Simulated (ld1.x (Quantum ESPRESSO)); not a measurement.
# Cutoff test, Rh (Z = 45), TM

* Element: Rh
* Generator: ld1.x (Quantum ESPRESSO) 7.5
* Type: norm-conserving Troullier–Martins (Kleinman–Bylander form)
* Functional: PW91
* Relativity: non-relativistic
* Frozen core: [Ar] 3d10
* Valence charge: 17
* Reference configuration: 4s2 4p6 4d8 5s1 5p0
* Partial waves: 4p (bound): rc 1.15 bohr; 4d (bound): rc 1.70 bohr; 4s (bound): rc 1.00 bohr
* Local potential: the s channel
* Core correction: Bessel-smoothed model core, default radius (core density twice the valence density)

Occupied shells without a wave of their own: 5s. They enter only through the test configuration that unscreens the potential, and ld1.x also counts them in the model core charge.

The pseudo-atom Hamiltonian at the reference potential is diagonalised in spherical Bessel functions j_l(qr) that vanish at 20 bohr, with q² up to the cutoff. All-electron valence levels (Ry): 4p -3.6094, 5p -0.0669, 4d -0.4677, 4s -5.6543, 5s -0.2928.

**Question.** How do the lowest levels (Ry) of each channel move with the cutoff, and are there ghosts?

**Answer.**

```tsv
cutoff (Ry)	p #1	p #2	p #3	d #1	s #1	s #2	f #1	Σ f·Δε (mRy)
8	-2.3387	-0.0319	0.0750	0.0456	-4.4629	-0.2113	0.1133	14199.7
15	-3.3514	-0.0579	0.0627	-0.0442	-4.6082	-0.2170	0.1133	7108.7
21	-3.5023	-0.0641	0.0603	-0.2315	-4.9988	-0.2405	0.1133	3900.7
35	-3.5297	-0.0657	0.0597	-0.4244	-5.4986	-0.2807	0.1133	1153.3
45	-3.5620	-0.0663	0.0595	-0.4593	-5.5937	-0.2914	0.1133	479.1
60	-3.5956	-0.0672	0.0592	-0.4675	-5.6058	-0.2937	0.1133	185.9
90	-3.6067	-0.0676	0.0590	-0.4677	-5.6338	-0.2953	0.1133	60.1
110	-3.6075	-0.0676	0.0590	-0.4677	-5.6481	-0.2965	0.1133	24.8
160	-3.6094	-0.0676	0.0590	-0.4677	-5.6528	-0.2970	0.1133	3.8
200	-3.6094	-0.0676	0.0590	-0.4677	-5.6538	-0.2971	0.1133	1.5
300	-3.6094	-0.0676	0.0590	-0.4677	-5.6543	-0.2971	0.1133	0.1
400	-3.6095	-0.0676	0.0590	-0.4677	-5.6543	-0.2971	0.1133	0.0
```

Result: no extra level below or beside the all-electron valence levels (p, d, s, f tested); 10 mRy is reached at 140 Ry and 1 mRy at 230 Ry.

ld1.x takes every shell without a wave as core, so the model core holds the 5s electrons as well and exchange and correlation see them twice. This cancels in the reference configuration, but the file is broken for other ones, and its errors say nothing about a proper core correction. Its largest configuration-test error is -479 meV.

Timing: the run behind this took 1.3 s on one thread (processor not recorded).
